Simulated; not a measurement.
Reactions of ClF₂H₂HfN (`[NH2][Hf]([F])([F])[Cl]`).

Program: an electronic-structure code. Geometries: PBE0-D4/def2-TZVP. ΔE: electronic, gas phase. CCSD(T)/CBS adds triple-zeta CCSD(T) − MP2 to the extrapolated MP2 energy (def2 sets, frozen cores). This one scheme is used for every species. Double bonds are as drawn, so ΔE can hold a change between cis and trans. DFT in def2-TZVPP. Elements past krypton have def2 core potentials. For Br, Hf, I, Mg, Sb, Se, Zr outer-core shells are correlated without core-valence functions, which leaves a few kJ/mol of doubt a bond. Scalar relativity is left out up to krypton. One conformer a species, not always the lowest.

| reaction | PBE0-D4 (kcal/mol) |
| --- | --- |
| `[NH2][Hf]([F])([F])[Cl]` + H₂O → `[NH2][Hf]([OH])([F])[Cl]` + H–F | 10.9 |
| `[NH2][Hf]([F])([F])[Cl]` + `C[CH](C)[SbH2]` → `[CH3][Hf]([F])([F])[Cl]` + `C[CH](N)[SbH2]` | 32.0 |
| `[NH2][Hf]([F])([F])[Cl]` + `[NH2][Zr]([OH])([F])[F]` → `[NH2][Hf]([NH2])([F])[Cl]` + `[OH][Zr]([F])([F])[F]` | -0.8 |
| `[NH2][Hf]([F])([F])[Cl]` + `[CH3][AlH][CH2]Br` → `[NH2][Hf]([F])([Cl])[Br]` + `[CH3][AlH][CH2]F` | 16.9 |
| `[NH2][Hf]([F])([F])[Cl]` + `ClC[SiH](Cl)I` → `[F][Hf]([F])([Cl])[I]` + `N[SiH](Cl)CCl` | -13.1 |
| `[NH2][Hf]([F])([F])[Cl]` + `[SiH3]/C=C\S` → `[F][Hf]([F])([SH])[Cl]` + `N/C=C/[SiH3]` | -8.8 |
| `[NH2][Hf]([F])([F])[Cl]` + `N=C(N)[SeH]` → `[NH2][Hf]([NH2])([F])[F]` + `N=C(Cl)[SeH]` | 36.7 |
| `[NH2][Hf]([F])([F])[Cl]` + `FC=[Se]` → `[F][Hf]([F])([F])[Cl]` + `NC=[Se]` | -46.3 |
| `[NH2][Hf]([F])([F])[Cl]` + `[F][Mg][Br]` → `[F][Hf]([F])([Cl])[Br]` + `[NH2][Mg][F]` | 15.5 |
| `[NH2][Hf]([F])([F])[Cl]` + `CO[Si](N)(O)[SiH3]` → `[NH2][Hf]([OH])([F])[Cl]` + `CO[Si](N)(F)[SiH3]` | 0.7 |

Q: Give the CCSD(T)/CBS values in the same order. (An estimate is asked.)

A: Computed: 9.8, 33.4, -1.0, 18.0, -13.2, -6.3, 34.5, -43.9, 14.4, -0.9 kcal/mol.

Largest T1 diagnostic: 0.017, for `[OH][Zr]([F])([F])[F]`.

Wall-clock times of runs on species here (2 to 15 atoms): PBE0-D4/def2-TZVPP single point (30 runs), 0.15 to 8.5 s each on 2 to 4 threads, plus one NVIDIA H100 GPU for 2 of the runs; CCSD(T)/def2-TZVPP single point (30 runs), 0.25 s to 5.8 min each on 2 to 4 threads, plus one NVIDIA H100 GPU for 5 of the runs. They ran on various AMD EPYC, Arm Neoverse and Intel Xeon processors (where recorded). Some hosts and some GPUs were shared, and the program was a development build.
